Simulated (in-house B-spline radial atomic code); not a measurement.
Binding energies in Md88+

NIST's tabulated ground configuration is [Ne] 3s2 3p1; each binding energy is the energy of the ion with one electron taken from that subshell, relaxed, less that of the parent. Method: Dirac-Hartree-Fock, average of configuration, Fermi nucleus of rms radius 5.89206 fm. Calculated with an all-electron radial atomic-structure program (B-spline basis). Energies include first-order Breit, QED and recoil terms.

| subshell | X-ray name | binding energy (eV) | -ε (eV) | relaxation (eV) |
| --- | --- | --- | --- | --- |
| 1s | K | 154969 | 156014.1 | 36.6 |
| 2s | L1 | 37321.9 | 37475.1 | 5.7 |
| 3s | M1 | 15048.2 | 15087.5 | 0.5 |
| 3p | M2,3 | 13642.3 | 13667.7 | 0.5 |

Relaxation = -ε minus the binding energy without Breit, QED and recoil terms.

(1) What does it cost to remove both a 3s and a 3p electron?

(2) What does it cost to remove two 1s electrons?

Answers

(1) 28872 eV, which is 181.8 eV more than the two single binding energies together.

(2) 312540 eV, which is 2605 eV more than the two single binding energies together.

Cost: 12 timed runs behind this needed 0.11 to 0.42 s of wall time each (median 0.15 s), on one thread (processor not recorded).
